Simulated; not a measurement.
C6H4Cl, charge +1, singlet, at a GFN2-xTB geometry (a state made from the parent by changing its charge); HF/STO-3G run with an electronic-structure code.

A correct input:

Here is a job for the program.
Input:
```yaml
crystal:
  periodic: [false, false, false]
  atoms:
    - {symbol: Cl, position_ang: [2.21538854, -0.59179109, -0.07399577]}
    - {symbol: C, position_ang: [0.57568193, -0.22849919, -0.01985174]}
    - {symbol: C, position_ang: [-0.53414813, -0.96643647, 0.00858587]}
    - {symbol: C, position_ang: [-1.84875217, -0.83707027, 0.05064389]}
    - {symbol: C, position_ang: [-2.23708185, 0.51831555, 0.07405887]}
    - {symbol: C, position_ang: [-1.23808198, 1.47570333, 0.05090725]}
    - {symbol: C, position_ang: [0.08872126, 1.12867509, 0.00665267]}
    - {symbol: H, position_ang: [-2.57663542, -1.63314657, 0.06669040]}
    - {symbol: H, position_ang: [-3.29046697, 0.75255226, 0.10884933]}
    - {symbol: H, position_ang: [-1.50747463, 2.52443241, 0.06805584]}
    - {symbol: H, position_ang: [0.87493754, 1.87248232, -0.01164834]}
basis:
  gaussian:
    orbitals: STO-3G
hamiltonian:
  xc: hf
total_charge: 1
```

It converges to -680.95625 Eh.

Edit:
```diff
   atoms:
-    - {symbol: Cl, position_ang: [2.21538854, -0.59179109, -0.07399577]}
+    - {symbol: Cl, position: [2.21538854, -0.59179109, -0.07399577]}
```

What does the program do after this edit?

position was typed without its unit. The program stops before any SCF cycle: `Error: invalid value for 'crystal.atoms': an atom of a molecule in open space has symbol and position_ang alone`.

Edit:
Input:
```diff
   gaussian:
-    orbitals: STO-3G
+  orbitals: STO-3G
 hamiltonian:
```

Predict the outcome of the edited job.

The block under gaussian lost its indent. The program stops before any SCF cycle: `Error: YAML parse error: error: line 16 column 11: 'gaussian:' is empty; name the basis at 'orbitals', or remove the key`.

Edit:
```diff
 total_charge: 1
+accuracy: tight
```

What happens when this is run?

accuracy has a value that isn't offered. The program stops before any SCF cycle: `Error: YAML parse error: error: line 21 column 1: unknown variant 'tight', expected one of low, medium, high`.

Edit:
Input:
```diff
   gaussian:
-    orbitals: STO-3G
+    orbitals_basis: STO-3G
 hamiltonian:
```

What happens when this is run?

A key is misspelt. The program stops before any SCF cycle: `Error: YAML parse error: error: line 17 column 5: unknown field 'orbitals_basis', expected one of orbitals, fitting, final_grid, nuclear_model, ghost_atoms, point_charges, symmetry_tolerance_ang, pivot_positions_ang, initial_orbitals, maximum_overlap, occupati`.
